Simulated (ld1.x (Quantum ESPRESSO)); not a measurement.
## oxygen (O) ultrasoft: all-electron and pseudo phase curves

- Element: O
- Generator: ld1.x (Quantum ESPRESSO) 7.5
- Type: ultrasoft
- Functional: LDA (PZ)
- Relativity: scalar-relativistic
- Frozen core: [He]
- Valence charge: 6
- Reference configuration: 2s2 2p3 (charge +1)
- Partial waves: 2s (bound): rcut 0.75, rcutus 0.95 bohr; 2s channel at -1.55 Ry: rcut 0.75, rcutus 0.95 bohr; 2p (bound): rcut 1.65, rcutus 2.00 bohr; 2p channel at -1.35 Ry: rcut 1.65, rcutus 2.00 bohr; 3d channel at 0.35 Ry: rcut 1.10, rcutus 1.45 bohr; 3d channel at 2.65 Ry: rcut 1.10, rcutus 1.45 bohr
- Local potential: all-electron potential smoothed inside 0.95 bohr (lloc = -1)
- Core correction: Bessel-smoothed model core, default radius (core density twice the valence density)
- Augmentation charge: built from norm-conserving waves at rcut, not smoothed further

The phase is arctan(r·u′/u) with u = r·R(r), unwrapped; energies in Ry, scanned from -5 to 5 Ry. A pole is an energy at which the radial function vanishes at the test radius. The pseudo phase is shifted by a multiple of π to meet the all-electron one at the reference energy, and phase errors are pseudo minus all-electron; the curves can meet again beyond the range given. Levels narrower than the energy grid can be missing from the lists of poles.

```csv
channel,radius (bohr),reference energy (Ry),"poles, all-electron","poles, pseudo",unbroken range about the reference energy with phases within 0.05 rad,phase error 1 Ry above the reference energy (rad)
s,2.20,-2.90,-2.65,"-2.65, 5.00",the whole range,+0.000
p,2.20,-1.81,"-1.52, 4.91","-1.52, 2.80",below 0.3,-0.002
d,2.20,0.35,3.46,3.46,the whole range,+0.000
```

Phases in the p channel:

```
E (Ry)  all-electron  pseudo
 -5.00         1.340   1.340
 -4.74         1.331   1.331
 -4.48         1.321   1.321
 -4.22         1.309   1.310
 -3.96         1.296   1.296
 -3.70         1.279   1.280
 -3.44         1.258   1.259
 -3.18         1.231   1.232
 -2.92         1.192   1.193
 -2.66         1.130   1.131
 -2.40         1.007   1.009
 -2.14         0.631   0.633
 -1.88        -0.842  -0.842
 -1.62        -1.488  -1.488
 -1.36        -1.662  -1.662
 -1.10        -1.749  -1.750
 -0.84        -1.812  -1.813
 -0.58        -1.867  -1.871
 -0.32        -1.924  -1.932
 -0.06        -1.990  -2.006
  0.20        -2.072  -2.106
  0.46        -2.184  -2.256
  0.72        -2.347  -2.509
  0.98        -2.598  -2.957
  1.24        -2.976  -3.566
  1.50        -3.435  -4.037
  1.76        -3.827  -4.306
  2.02        -4.089  -4.465
  2.28        -4.258  -4.570
  2.54        -4.370  -4.648
  2.80        -4.449  -4.712
  3.06        -4.508  -4.769
  3.32        -4.554  -4.826
  3.58        -4.591  -4.887
  3.84        -4.622  -4.960
  4.10        -4.648  -5.057
  4.36        -4.671  -5.201
  4.62        -4.691  -5.439
  4.88        -4.710  -5.867
```

Timing: the run behind this needed 1.2 s of wall time on one thread (processor not recorded).
